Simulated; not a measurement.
The numbers below are computed, except where a source is named.
All-electron atom: the astatine ion At80+ in [He] 2s2 2p1 (the NIST ground configuration).

Code: a radial shooting solver on a logarithmic mesh with Libxc functionals. Model: Dirac Kohn-Sham, LDA (Slater exchange, Perdew-Wang correlation), spin-unpolarised, spherical densities, finite nucleus; open shells fill j = l - 1/2 first; Fermi nuclear charge, rms radius 5.5391 fm.

Energy parts (hartree):
| part | energy |
|---|---|
| total | -10964.4394 |
| kinetic | 14089.3987 |
| electron-nucleus | -25300.0423 |
| Hartree | 333.6889 |
| exchange-correlation | -87.4847 |

Orbitals (lengths in bohr, moments of r in powers of bohr):
[
 {"orbital": "1s1/2", "occ.": "2", "eigenvalue (hartree)": "-3890.229", "<r>": "0.01526"},
 {"orbital": "2s1/2", "occ.": "2", "eigenvalue (hartree)": "-963.5574", "<r>": "0.06143"},
 {"orbital": "2p1/2", "occ.": "1", "eigenvalue (hartree)": "-952.1378", "<r>": "0.04983"},
 {"orbital": "2p3/2", "occ.": "0", "eigenvalue (hartree)": "-847.4076", "<r>": "0.05842"},
 {"orbital": "3s1/2", "occ.": "0", "eigenvalue (hartree)": "-408.5734", "<r>": "0.1456"},
 {"orbital": "3p1/2", "occ.": "0", "eigenvalue (hartree)": "-404.9845", "<r>": "0.1345"},
 {"orbital": "3p3/2", "occ.": "0", "eigenvalue (hartree)": "-374.3908", "<r>": "0.1469"},
 {"orbital": "3d3/2", "occ.": "0", "eigenvalue (hartree)": "-371.4436", "<r>": "0.1232"},
 {"orbital": "3d5/2", "occ.": "0", "eigenvalue (hartree)": "-363.6994", "<r>": "0.1272"}
]

The highest occupied level is 2p1/2 at -25909 eV. The electron density at the nucleus is 3.363e+06 e/bohr^3. Summed over all electrons, <r^2> = 0.01279 bohr^2, which gives a Langevin (diamagnetic) susceptibility term of -0.0101 x 10^-6 cm^3/mol.

Run on one thread of a shared host, so times are rough (Arm Neoverse N1): 0.05 s of CPU time, 0.05 s wall, 11 iterations on 2189 mesh points.
